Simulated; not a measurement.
**A barrier at the coupled-cluster level**

Start structure (Ge₄H₁₀ClF, closed shell), relaxed at PBE0-D4/def2-TZVP:

Ge1  (-0.806, -0.179, -0.133)
Ge2  (-0.575, 2.234, 0.144)
Ge3  (0.222, -1.026, -2.177)
Ge4  (-0.352, -1.437, 1.908)
F5  (-2.544, -0.362, -0.395)
H6  (2.325, 1.191, 0.457)
Cl7  (2.745, -0.021, 0.383)
H8  (-1.393, 2.728, 1.347)
H9  (-1.017, 2.978, -1.125)
H10  (0.904, 2.608, 0.407)
H11  (1.055, -2.281, -1.876)
H12  (-0.899, -1.375, -3.168)
H13  (1.132, 0.046, -2.795)
H14  (0.568, -2.630, 1.609)
H15  (-1.690, -1.943, 2.467)
H16  (0.324, -0.530, 2.948)
(Å)

The step: Ge₄H₉F ([F][Ge]([GeH3])([GeH3])[GeH3]) + HCl → Ge₄H₈ClF ([F][GeH2][Ge]([Cl])([GeH3])[GeH3]) + H₂; bonds formed: Ge1–Cl7, Ge2–F5, H6–H10; bonds broken: Ge1–F5, Ge2–H10, H6–Cl7. Basis: def2-TZVPP and def2-QZVPP; cores frozen in the correlated methods. Filled d shells of the heavier atoms are correlated. The def2 sets are not built for correlating such inner shells, so the correlated values are less sure here. Extrapolation: Hartree–Fock as exp(−7.88 √X), correlation as X^−2.97. Energies below are by CCSD(T) at an estimated basis limit (MP2 extrapolated from triple and quadruple zeta, plus CCSD(T) − MP2 in triple zeta).

**Question.** What are the electronic barrier and the energy of the step, from the start structure to the end structure? (Judge from chemistry; the value comes from the calculation.)

**Answer.** By the calculation: Barrier 32.33 kcal/mol; step energy -12.49 kcal/mol (downhill); reverse barrier, their difference, 44.81 kcal/mol. Barrier and step energy count from the start structure, the reverse barrier from the end structure.

The saddle point: One imaginary mode of 388i cm⁻¹.
| pair | start (Å) | saddle (Å) | end (Å) |
| --- | --- | --- | --- |
| Ge1–Cl7 | 3.59 | 2.55 | 2.19 |
| Ge2–F5 | 3.30 | 2.39 | 1.75 |
| H6–H10 | 2.01 | 0.88 | 0.75 |
| Ge1–F5 | 1.77 | 1.95 | 3.31 |
| Ge2–H10 | 1.55 | 1.86 | 3.46 |
| H6–Cl7 | 1.28 | 1.81 | 3.03 |

Zero-point energy (harmonic, PBE0-D4): ZPE is 50.65 kcal/mol at the start and 49.83 kcal/mol at the saddle, so the barrier goes from 32.33 to 31.50 kcal/mol.

The T1 diagnostic stays at or below 0.013.

Labels in which every atom is bracketed show which atoms are joined, not bond orders.

For scale, one of the runs: CCSD(T)/def2-TZVPP, 405 basis functions, launched by `dft run in.yaml --threads 4 --pin off --events-out ev --progress --plain --max-ram 41984MiB --backend cuda --devices 0, --max-vram 37GiB`. Hardware: 4 CPU threads of an AMD EPYC 7R13 and a share of one NVIDIA H100, shared host. Wall time 60 s; peak host memory 1.7 GiB.
